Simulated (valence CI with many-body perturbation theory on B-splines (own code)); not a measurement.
# Forbidden lines of Rf LV

Method: relativistic CI+MBPT: four valence electrons over a frozen Dirac-Fock core [Kr] 4d10, radial functions for each j: 8 s, 8 p, 9 d, 9 f, 6 g, 3 h, 2 i, with the one-electron correlation potential Σ1 (screened to all orders), the two-electron term Σ2, the three-electron term Σ3, Breit, model QED; selected single and double excitations, second order for the rest, scaled by the run's own slope (own B-spline code, finite nucleus).

The last digits are not significant, and no measured levels were compared; by estimate large intervals hold to a few tenths of a per cent, small ones and those within an open d or f shell to about a per cent. Core correlation moves these levels by up to 14000 cm⁻¹, and in measured spectra 5 to 20 % of such shifts remained as error; rates that hang on mixing are uncertain with them. Only levels of the ground parity were solved; by the run's estimate the other parity begins above the list, which can be wrong where configurations are misplaced. The start configuration was taken from a lighter ion of the sequence.

Lines 51 to 100 of 120 in falling wavelength, among levels below 717540 cm⁻¹, chosen from the decays that carry over 1 % of a level's rate. Wavelengths and rates use the calculated energies. S is in atomic units (e²a₀⁴ for E2 and M2, e²a₀⁶ for E3), for M1 in squared Bohr magnetons. Weak lines are less certain than strong ones. Lines between different terms over intervals too small for the method are left out, as are lines whose strength nearly cancels.

Levels are named by their leading jj configuration (3d3/2^4 stands for four electrons in 3d with j = 3/2), which in mixed levels can hold well under half, so a name can repeat and another be missing. Letters in brackets count levels of one name in rising energy.

| λ vac (nm) | Upper | Lower | Type | A (s⁻¹) | S (a.u.) |
| --- | --- | --- | --- | --- | --- |
| 50.17 | (4f5/2^3 4f7/2) J=5 [a] | (4f5/2^4) J=4 | M1 | 2.77e+05 | 1.43e+01 |
| 50.05 | (4f5/2^2 4f7/2^2) J=7 [a] | (4f5/2^3 4f7/2) J=7 | M1 | 1.03e+05 | 7.21e+00 |
| 48.89 | (4f5/2^3 4f7/2) J=3 [a] | (4f5/2^4) J=2 | M1 | 9.68e+03 | 2.94e-01 |
| 48.89 | (4f5/2^2 4f7/2^2) J=3 [a] | (4f5/2^3 4f7/2) J=2 [b] | M1 | 2.14e+04 | 6.51e-01 |
| 48.42 | (4f5/2^2 4f7/2^2) J=8 [a] | (4f5/2^3 4f7/2) J=8 | M1 | 1.64e+05 | 1.18e+01 |
| 48.19 | (4f5/2^2 4f7/2^2) J=7 [a] | (4f5/2^3 4f7/2) J=6 [a] | M1 | 1.64e+05 | 1.02e+01 |
| 48.06 | (4f5/2^2 4f7/2^2) J=4 [b] | (4f5/2^3 4f7/2) J=5 [b] | M1 | 1.99e+04 | 7.38e-01 |
| 48.01 | (4f5/2^3 4f7/2) J=2 [a] | (4f5/2^4) J=2 | M1 | 1.21e+05 | 2.47e+00 |
| 47.25 | (4f5/2^2 4f7/2^2) J=8 [a] | (4f5/2^3 4f7/2) J=7 | M1 | 7.66e+04 | 5.10e+00 |
| 47.08 | (4f5/2^3 4f7/2) J=5 [c] | (4f5/2^3 4f7/2) J=5 [a] | M1 | 2.66e+03 | 1.13e-01 |
| 46.76 | (4f5/2^2 4f7/2^2) J=2 [a] | (4f5/2^3 4f7/2) J=3 [b] | M1 | 8.63e+04 | 1.64e+00 |
| 46.53 | (4f5/2^2 4f7/2^2) J=1 [a] | (4f5/2^3 4f7/2) J=2 [b] | M1 | 1.37e+05 | 1.53e+00 |
| 46.42 | (4f5/2^3 4f7/2) J=3 [b] | (4f5/2^4) J=2 | M1 | 2.68e+05 | 6.97e+00 |
| 46.28 | (4f5/2^2 4f7/2^2) J=4 [a] | (4f5/2^3 4f7/2) J=3 [a] | M1 | 1.16e+05 | 3.84e+00 |
| 46.02 | (4f5/2^2 4f7/2^2) J=5 [b] | (4f5/2^3 4f7/2) J=5 [b] | M1 | 1.02e+05 | 4.05e+00 |
| 45.98 | (4f5/2^2 4f7/2^2) J=3 [a] | (4f5/2^3 4f7/2) J=3 [b] | M1 | 1.18e+04 | 2.97e-01 |
| 45.86 | (4f5/2^2 4f7/2^2) J=2 [b] | (4f5/2^3 4f7/2) J=2 [b] | M1 | 2.11e+05 | 3.77e+00 |
| 45.81 | (4f5/2^2 4f7/2^2) J=6 [b] | (4f5/2^3 4f7/2) J=5 [b] | M1 | 7.01e+04 | 3.25e+00 |
| 44.52 | (4f5/2^2 4f7/2^2) J=3 [a] | (4f5/2^3 4f7/2) J=2 [a] | M1 | 2.19e+05 | 5.01e+00 |
| 44.50 | (4f5/2^2 4f7/2^2) J=2 [a] | (4f5/2^3 4f7/2) J=3 [a] | M1 | 7.76e+04 | 1.27e+00 |
| 44.25 | (4f5/2^2 4f7/2^2) J=4 [c] | (4f5/2^3 4f7/2) J=5 [b] | M1 | 5.66e+03 | 1.64e-01 |
| 43.79 | (4f5/2^3 4f7/2) J=2 [b] | (4f5/2^4) J=2 | M1 | 4.40e+04 | 6.86e-01 |
| 43.79 | (4f5/2^2 4f7/2^2) J=3 [a] | (4f5/2^3 4f7/2) J=3 [a] | M1 | 1.17e+05 | 2.55e+00 |
| 43.69 | (4f5/2^2 4f7/2^2) J=6 [a] | (4f5/2^3 4f7/2) J=5 [a] | M1 | 4.67e+05 | 1.88e+01 |
| 43.65 | (4f5/2^2 4f7/2^2) J=5 [a] | (4f5/2^3 4f7/2) J=6 [a] | M1 | 1.39e+04 | 4.73e-01 |
| 43.50 | (4f5/2^3 4f7/2) J=4 [a] | (4f5/2^4) J=4 | M1 | 2.19e+05 | 6.02e+00 |
| 43.29 | (4f5/2^2 4f7/2^2) J=2 [b] | (4f5/2^3 4f7/2) J=3 [b] | M1 | 3.20e+04 | 4.82e-01 |
| 41.99 | (4f5/2^2 4f7/2^2) J=2 [b] | (4f5/2^3 4f7/2) J=2 [a] | M1 | 9.93e+04 | 1.36e+00 |
| 41.77 | (4f5/2^2 4f7/2^2) J=2 [a] | (4f5/2^3 4f7/2) J=1 [a] | M1 | 2.52e+05 | 3.41e+00 |
| 41.73 | (4f5/2^2 4f7/2^2) J=2 [c] | (4f5/2^3 4f7/2) J=2 [b] | M1 | 2.73e+04 | 3.67e-01 |
| 41.49 | (4f5/2^2 4f7/2^2) J=9 | (4f5/2^3 4f7/2) J=8 | M1 | 1.78e+05 | 8.95e+00 |
| 41.41 | (4f5/2^2 4f7/2^2) J=4 [b] | (4f5/2^3 4f7/2) J=3 [b] | M1 | 9.13e+04 | 2.16e+00 |
| 41.01 | (4f5/2^2 4f7/2^2) J=4 [a] | (4f5/2^3 4f7/2) J=4 [a] | M1 | 3.02e+05 | 6.95e+00 |
| 40.53 | (4f5/2^2 4f7/2^2) J=5 [a] | (4f5/2^3 4f7/2) J=4 [a] | M1 | 2.44e+05 | 6.63e+00 |
| 40.07 | (4f5/2^2 4f7/2^2) J=3 [b] | (4f5/2^3 4f7/2) J=2 [b] | M1 | 3.63e+04 | 6.06e-01 |
| 39.84 | (4f5/2^2 4f7/2^2) J=8 [b] | (4f5/2^3 4f7/2) J=7 | M1 | 8.64e+04 | 3.44e+00 |
| 39.62 | (4f5/2^2 4f7/2^2) J=4 [b] | (4f5/2^3 4f7/2) J=3 [a] | M1 | 6.80e+04 | 1.41e+00 |
| 39.59 | (4f5/2^2 4f7/2^2) J=2 [c] | (4f5/2^3 4f7/2) J=3 [b] | M1 | 7.83e+04 | 9.01e-01 |
| 39.46 | (4f5/2^2 4f7/2^2) J=1 [a] | (4f5/2^3 4f7/2) J=1 [a] | M1 | 1.41e+05 | 9.63e-01 |
| 39.04 | (4f5/2^2 4f7/2^2) J=3 [a] | (4f5/2^3 4f7/2) J=4 [a] | M1 | 1.60e+04 | 2.47e-01 |
| 38.81 | (4f5/2^3 4f7/2) J=3 [a] | (4f5/2^4) J=4 | M1 | 8.04e+04 | 1.22e+00 |
| 38.55 | (4f5/2^2 4f7/2^2) J=4 [c] | (4f5/2^3 4f7/2) J=3 [b] | M1 | 3.02e+05 | 5.76e+00 |
| 38.50 | (4f5/2^2 4f7/2^2) J=2 [c] | (4f5/2^3 4f7/2) J=2 [a] | M1 | 1.20e+05 | 1.27e+00 |
| 38.10 | (4f5/2^2 4f7/2^2) J=3 [b] | (4f5/2^3 4f7/2) J=3 [b] | M1 | 3.14e+04 | 4.50e-01 |
| 37.95 | (4f5/2^2 4f7/2^2) J=2 [c] | (4f5/2^3 4f7/2) J=3 [a] | M1 | 1.15e+05 | 1.16e+00 |
| 37.74 | (4f5/2^2 4f7/2^2) J=6 [b] | (4f5/2^3 4f7/2) J=7 | M1 | 4.09e+03 | 1.06e-01 |
| 37.24 | (4f5/2^3 4f7/2) J=3 [b] | (4f5/2^4) J=4 | M1 | 1.47e+04 | 1.97e-01 |
| 37.09 | (4f5/2^2 4f7/2^2) J=3 [b] | (4f5/2^3 4f7/2) J=2 [a] | M1 | 3.89e+04 | 5.15e-01 |
| 37.00 | (4f5/2^2 4f7/2^2) J=4 [c] | (4f5/2^3 4f7/2) J=3 [a] | M1 | 1.78e+04 | 3.01e-01 |
| 36.80 | (4f5/2^2 4f7/2^2) J=5 [b] | (4f5/2^3 4f7/2) J=6 [a] | M1 | 6.91e+04 | 1.40e+00 |

Time and hardware: the run behind this took 4.5 min on one thread of Intel Xeon at 2.3 GHz. The host was shared, so the time is rough.
